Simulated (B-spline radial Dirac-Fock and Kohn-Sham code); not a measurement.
**Total conversion coefficients of Og against transition energy**

Calculated with a radial atomic solver, using a Dirac-Hartree-Slater potential of the neutral atom with a Latter tail (no hole, which puts coefficients of high multipoles low close above an edge), finite nucleus with surface currents. Subshells within 1 keV of threshold and pair formation are left out.

| energy (keV) | E1 | E3 | E4 | M1 | M2 | M3 |
| --- | --- | --- | --- | --- | --- | --- |
| 10.9 | 17.1 | 6.09e+08 | 4.97e+11 | 4780 | 6.17e+06 | 1.12e+10 |
| 11.4 | 15.1 | 4.50e+08 | 3.37e+11 | 4180 | 4.94e+06 | 8.26e+09 |
| 14.3 | 8.67 | 1.41e+08 | 4.99e+10 | 7150 | 2.81e+06 | 1.84e+09 |
| 15 | 7.65 | 1.03e+08 | 3.33e+10 | 6190 | 2.23e+06 | 1.33e+09 |
| 18.2 | 4.61 | 2.93e+07 | 6.57e+09 | 3480 | 866000 | 3.57e+08 |
| 18.3 | 4.55 | 2.83e+07 | 6.28e+09 | 3420 | 843000 | 3.44e+08 |
| 18.7 | 4.30 | 2.46e+07 | 5.25e+09 | 3210 | 759000 | 2.97e+08 |
| 20 | 3.61 | 1.59e+07 | 3.00e+09 | 2630 | 548000 | 1.89e+08 |
| 23.5 | 2.38 | 5.67e+06 | 7.96e+08 | 1620 | 251000 | 6.36e+07 |
| 28.4 | 1.47 | 1.71e+06 | 1.71e+08 | 925 | 101000 | 1.79e+07 |
| 49.9 | 1.26 | 115000 | 2.57e+06 | 648 | 21100 | 1.12e+06 |
| 50 | 1.25 | 114000 | 2.53e+06 | 645 | 20900 | 1.11e+06 |
| 60.5 | 0.797 | 39400 | 701000 | 367 | 8720 | 331000 |
| 100 | 0.243 | 2590 | 29300 | 84.2 | 941 | 15600 |
| 103 | 0.226 | 2210 | 24500 | 77.3 | 829 | 13100 |
| 121 | 0.155 | 951 | 9350 | 48.4 | 418 | 5170 |
| 141 | 0.109 | 432 | 3810 | 31.0 | 221 | 2190 |
| 200 | 0.0501 | 75.5 | 526 | 11.3 | 54.7 | 342 |
| 318 | 0.0621 | 8.81 | 44.9 | 10.4 | 20.2 | 46.7 |
| 328 | 0.0589 | 7.71 | 38.4 | 9.55 | 18.3 | 41.4 |
| 500 | 0.0296 | 1.44 | 5.29 | 2.90 | 5.08 | 9.05 |
| 822 | 0.0139 | 0.295 | 0.763 | 0.712 | 1.24 | 1.89 |
| 950 | 0.0112 | 0.199 | 0.474 | 0.471 | 0.840 | 1.24 |
| 953 | 0.0111 | 0.198 | 0.469 | 0.467 | 0.833 | 1.23 |
| 1000 | 0.0104 | 0.175 | 0.403 | 0.407 | 0.733 | 1.07 |
| 2000 | 0.00367 | 0.0365 | 0.0651 | 0.0535 | 0.123 | 0.170 |
| 2170 | 0.00324 | 0.0308 | 0.0541 | 0.0418 | 0.100 | 0.139 |

Problem. How fast do they fall between 1000 and 2170 keV?

Solution. As powers of the energy: E1 E^-1.50, E3 E^-2.24, E4 E^-2.59, M1 E^-2.94, M2 E^-2.57, M3 E^-2.64.
